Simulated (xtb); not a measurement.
The aim was a calculation of C4H4N (SMILES C1=C[N]C=C1), doublet, geometry from GFN2-xTB, atoms displaced at random by about 0.06 Å a coordinate with GFN2-xTB (xtb).

Here is a job for xtb.
```
$ xtb mol.xyz --gfn 2 --chrg 0 --uhf 1 --opt --cycles 2 --json

# file mol.xyz
9

C      0.35322923     1.18918780     0.32612031
C      1.13496821     0.13282983    -0.19184661
N      0.44998113    -1.01290374    -0.51604919
C     -0.83406329    -0.83616176    -0.20539660
C     -0.96883088     0.55370865     0.22802880
H      0.62810486     2.07597006     0.64600473
H      2.11381904     0.12968641    -0.28520718
H     -1.60004674    -1.63787947    -0.20046400
H     -1.87191162     0.99255368     0.53555699
```

What the program printed (banner, timings and long lists left out):

```
     9   1 H        0.926     0.038     2.472     2.459

 Mol. C6AA /au·bohr⁶  :       1046.051581
 Mol. C8AA /au·bohr⁸  :      25169.031932
 Mol. α(0) /au        :         51.723913

Wiberg/Mayer (AO) data.
largest (>0.10) Wiberg bond orders for each atom

 ---------------------------------------------------------------------------
     #   Z sym  total        # sym  WBO       # sym  WBO       # sym  WBO
 ---------------------------------------------------------------------------
     1   6 C    3.977 --     5 C    1.619     2 C    1.253     6 H    0.973
     2   6 C    3.814 --     3 N    1.375     1 C    1.253     7 H    0.969
                             4 C    0.123
     3   7 N    3.113 --     4 C    1.528     2 C    1.375
     4   6 C    3.855 --     3 N    1.528     5 C    1.182     8 H    0.968
                             2 C    0.123
     5   6 C    3.950 --     1 C    1.619     4 C    1.182     9 H    0.974
     6   1 H    0.998 --     1 C    0.973
     7   1 H    0.997 --     2 C    0.969
     8   1 H    0.997 --     4 C    0.968
     9   1 H    0.998 --     5 C    0.974
 ---------------------------------------------------------------------------

Topologies differ in total number of bonds
Writing topology from bond orders to xtbtopo.mol

molecular dipole:
                 x           y           z       tot (Debye)
 q only:       -0.126       0.288       0.118
   full:       -0.261       0.553       0.227       1.658
molecular quadrupole (traceless):
                xx          xy          yy          xz          yz          zz
 q only:        1.961       1.458      -0.830       0.010      -0.203      -1.131
  q+dip:        4.105       2.658      -1.254      -0.212       0.075      -2.851
   full:        3.025       2.561      -1.871       0.193      -0.823      -1.154

optimized geometry written to: xtbopt.xyz

           -------------------------------------------------
          | TOTAL ENERGY              -13.431463174002 Eh   |
          | GRADIENT NORM               0.019671585775 Eh/α |
          | HOMO-LUMO GAP               5.236336151484 eV   |
           -------------------------------------------------
```

### Question
What went wrong, and how is it mended?

### Answer
--cycles 2 stops the optimiser early. The run doesn't converge: `*** FAILED TO CONVERGE GEOMETRY OPTIMIZATION IN 2 ITERATIONS ***`. Mend: leave the default.
```diff
-$ xtb mol.xyz --gfn 2 --chrg 0 --uhf 1 --opt --cycles 2 --json
+$ xtb mol.xyz --gfn 2 --chrg 0 --uhf 1 --opt --json
```
The mended run converges to -13.43196 Eh.
